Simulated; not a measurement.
Reaction (ligand exchange at the Al–Br bond): `[F][Al]([F])[Br]` + ethanol → `CC[O][Al]([F])[F]` + HBr

Program: an electronic-structure code. Geometries: PBE0-D4/def2-TZVP. ΔE: electronic, gas phase. CCSD(T)/CBS adds triple-zeta CCSD(T) − MP2 to the extrapolated MP2 energy (def2 sets, frozen cores). Functionals use def2-TZVPP. For Br outer-core shells are correlated without core-valence functions, which leaves a few kJ/mol of doubt a bond. Scalar relativity is left out up to krypton. One conformer a species, not always the lowest.

`[F][Al]([F])[Br]`:

Cartesian coordinates in Å:
```
F 0.691 1.125 1.081
Al 0.008 -0.018 0.138
F -0.578 -1.370 0.838
Br -0.120 0.262 -2.057
```

`CCO`:

Z-matrix (Å, degrees):
```
C
C 1 1.513
H 1 1.092 2 110.6
H 1 1.093 2 110.8 3 120.4
H 1 1.095 2 111.1 3 -120.1
O 2 1.413 1 112.9 3 56.8
H 2 1.099 1 110.2 3 -178.8
H 2 1.093 1 110.3 3 -60.9
H 6 0.961 2 108.2 1 58.8
```

`CC[O][Al]([F])[F]`:

```xyz
11

C     0.767    0.378    1.109
C    -0.513    0.819    0.436
O    -1.031   -0.157   -0.432
Al   -0.468   -1.188   -1.608
F    -1.496   -2.258   -2.292
F     1.085   -1.178   -2.135
H     1.129    1.153    1.791
H     1.551    0.185    0.371
H     0.603   -0.533    1.690
H    -0.344    1.749   -0.119
H    -1.280    1.030    1.189
```

HBr:

```xyz
2

Br    0.174   -0.674    0.138
H    -0.174    0.674   -0.138
```

| level | ΔE (kJ/mol) | difference from CCSD(T)/CBS |
| --- | --- | --- |
| r2SCAN-D4 | 23.3 | -1.0 |
| PBE0-D4 | 27.9 | 3.6 |
| r2SCAN0-D4 | 25.5 | 1.2 |
| B2PLYP | 20.0 | -4.3 |
| r2SCAN0 | 26.6 | 2.3 |
| LC-ωPBE | 24.5 | 0.2 |
| CCSD/def2-SVP | 14.7 | -9.6 |
| CCSD/def2-TZVPP | 19.7 | -4.6 |
| HF/def2-QZVPP | 26.3 | 2.0 |
| SCS-MP2/def2-QZVPP | 21.5 | -2.8 |
| CCSD(T)/CBS | 24.3 | 0 |

(1) What do rigid-rotor, harmonic-oscillator terms from PBE0-D4/def2-TZVP frequencies (298.15 K, 1 bar) make of the CCSD(T)/CBS value? (Best estimate.)

Largest T1 diagnostic among the species: 0.012.

Answers

(1) Computed: ΔZPE = -11.6 kJ/mol, ΔH = +15.6 kJ/mol, ΔS = -3 J/(mol·K), ΔG = +16.3 kJ/mol. Modes under 50 cm⁻¹ make the entropy rough.

The D4 term adds −3.9 kJ/mol with B3LYP and −2.4 kJ/mol with PBE0; it sums over pairs of atoms, weighted by their polarisabilities, and B3LYP, whose exchange is more repulsive, gets the larger term. In def2-TZVPP, CCSD(T) changes the Hartree–Fock value by −7.6 kJ/mol (the triples alone add −0.0 kJ/mol) and MP2 changes it by −5.7 kJ/mol.

B3LYP here is the variant with VWN-RPA as its local correlation; programs differ in this.

CCSD(T)/CBS has its own doubt, a few kJ/mol and more with outer-core shells, so smaller differences from it don't rank the levels.

Wall-clock times of runs on species here (2 to 11 atoms): LC-wPBE/def2-TZVPP single point (2 runs), 0.55 to 2.3 s each on 2 to 4 threads; PBE0-D4/def2-TZVPP single point (4 runs), 0.5 to 2.5 s each on 2 to 4 threads; r2SCAN0-D4/def2-TZVPP single point (4 runs), 0.9 to 4.1 s each on 2 to 4 threads; CCSD(T)/def2-QZVPP single point, 6.5 s on 2 threads; MP2/def2-QZVPP single point (3 runs), 8.5 to 19 s each on 2 to 4 threads; PBE0-D4/def2-TZVP vibrational analysis (4 runs), 3.5 s to 2.4 min each on 2 to 4 threads. They ran on AMD EPYC 7R13 or Arm Neoverse V2 (where recorded). Some hosts were shared, and the program was a development build.
